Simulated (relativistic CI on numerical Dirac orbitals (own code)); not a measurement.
## Sensitivity of the levels of Pa IV to α and to the nuclear radius

Computed by Dirac-Coulomb-Breit CI, separate exchange-only KLI orbitals for each configuration, valence Slater integrals scaled by 0.85, P86 correlation energy added to each configuration, derivatives by finite differences, QED left out (own radial code, finite nucleus).

Configuration list (outside the closed core [Rn]): 5f², 5f6d, 6d², 5f7s, 6d7s, 5f7p, 7s², 6d7p. Levels of other configurations are missing.

With x = (α/α₀)² − 1 an excitation energy changes as ω = ω₀ + qx; K = 2q/ω₀ is the relative enhancement. Terms are leading LS components, so labels can repeat. The field-shift factor is F = δν/δ⟨r²⟩ for the transition from the lowest level.

Lowest level 5f² ³H4.

```tsv
Level	ω₀ (cm⁻¹)	q (cm⁻¹)	K	F (GHz/fm²)
5f² ³F2	3815.2	-1717	-0.9	2.34
5f² ³H5	4245.3	2629	1.24	2.12
5f² ¹G4	6760.9	818.3	0.242	3.65
5f² ³F3	6925.3	790.5	0.228	3.82
5f² ³H6	8133.0	4551	1.12	3.93
5f² ³F4	11848.8	3467	0.585	6.18
5f² ¹D2	14316.5	-3016	-0.421	7.23
5f6d ³H°4	15059.7	-42150	-5.6	38
5f² ³P0	15689.6	-6791	-0.866	8.01
5f6d ³F°2	16419.5	-41790	-5.09	39.2
5f² ³P1	17587.6	-4264	-0.485	8.59
5f6d ¹G°4	19157.8	-39060	-4.08	40.5
5f² ¹I6	19471.7	1167	0.12	5.04
5f6d ³F°3	20012.1	-39790	-3.98	42
5f² ³P2	20644.4	-1388	-0.134	9.99
5f6d ³H°5	20760.5	-39430	-3.8	40.8
5f6d ³G°3	21814.2	-39280	-3.6	37.8
5f6d ¹D°2	24351.1	-38300	-3.15	41.6
5f6d ³F°4	24504.6	-36650	-2.99	43.9
5f6d ³D°1	25778.7	-39710	-3.08	38.2
5f6d ³H°6	25851.7	-36260	-2.81	43.5
5f6d ³G°4	25984.3	-36490	-2.81	40.2
5f6d ³D°3	28269.4	-38980	-2.76	44.1
```

For a near-neutral ion this model can misplace configurations by up to about 10,000 cm⁻¹ (more where the count of f electrons changes) and terms by 10 to 25 % of their spread. Rates follow the energies as ν³ (E1, M1) or ν⁵ (E2), so they and the lifetimes can be off by large factors. The fine structure of a lone outer electron comes out too small, for d and f at times inverted, and misplaced configurations move strength between like terms.
